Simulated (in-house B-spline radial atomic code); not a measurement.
Orbital energies and mean radii along the 12-electron series, configuration [Ne] 3s2. The effective charge is n√(-2ε), a non-relativistic measure. Computed with a B-spline radial code for spherical atoms: Dirac-Hartree-Fock, average of the configuration, finite nuclei.

| ion | Z | energy of 2p3/2 (Eh) | mean radius of 2p3/2 (bohr) | energy of 2s1/2 (Eh) | mean radius of 2s1/2 (bohr) | energy of 1s1/2 (Eh) | mean radius of 1s1/2 (bohr) | effective charge of 2p3/2 |
| --- | --- | --- | --- | --- | --- | --- | --- | --- |
| Pu82+ | 94 | -958.2 | 0.053659 | -1146.7 | 0.053947 | -4816.92 | 0.013214 | 87.554 |
| Am83+ | 95 | ? | ? | ? | ? | ? | ? | ? |
| Cm84+ | 96 | -1003.96 | 0.052385 | -1211.5 | 0.052191 | -5069.17 | 0.012795 | 89.62 |
| Bk85+ | 97 | ? | ? | ? | ? | ? | ? | ? |
| Cf86+ | 98 | -1050.86 | 0.051163 | -1279.22 | 0.050491 | -5331.37 | 0.012388 | 91.689 |
| Es87+ | 99 | -1074.74 | 0.050571 | -1314.25 | 0.04966 | -5466.47 | 0.012189 | 92.725 |
| Fm88+ | 100 | -1098.91 | 0.04999 | -1350.07 | 0.048842 | -5604.22 | 0.011993 | 93.762 |
| Md89+ | 101 | -1123.37 | 0.049421 | -1386.74 | 0.048035 | -5744.9 | 0.011799 | 94.799 |

Task: Fill in the row of Am83+.

Result: energy of 2p3/2 (Eh): -980.94; mean radius of 2p3/2 (bohr): 0.053015; energy of 2s1/2 (Eh): -1178.72; mean radius of 2s1/2 (bohr): 0.053063; energy of 1s1/2 (Eh): -4941.68; mean radius of 1s1/2 (bohr): 0.013003; effective charge of 2p3/2: 88.586.

Task: Fill in the row of Bk85+.

Result: energy of 2p3/2 (Eh): -1027.27; mean radius of 2p3/2 (bohr): 0.051767; energy of 2s1/2 (Eh): -1244.99; mean radius of 2s1/2 (bohr): 0.051334; energy of 1s1/2 (Eh): -5199; mean radius of 1s1/2 (bohr): 0.01259; effective charge of 2p3/2: 90.654.

Task: How does the screening of 2p3/2 change?

Result: Z less the effective charge goes from 6.45 at Z = 94 to 6.20 at Z = 101; as the effective charge is taken from the energy by the non-relativistic formula, relativistic binding enters this too.

Time and hardware: 8 timed runs behind this took 0.34 to 0.6 s of wall time each (median 0.38 s), on one thread (processor not recorded).
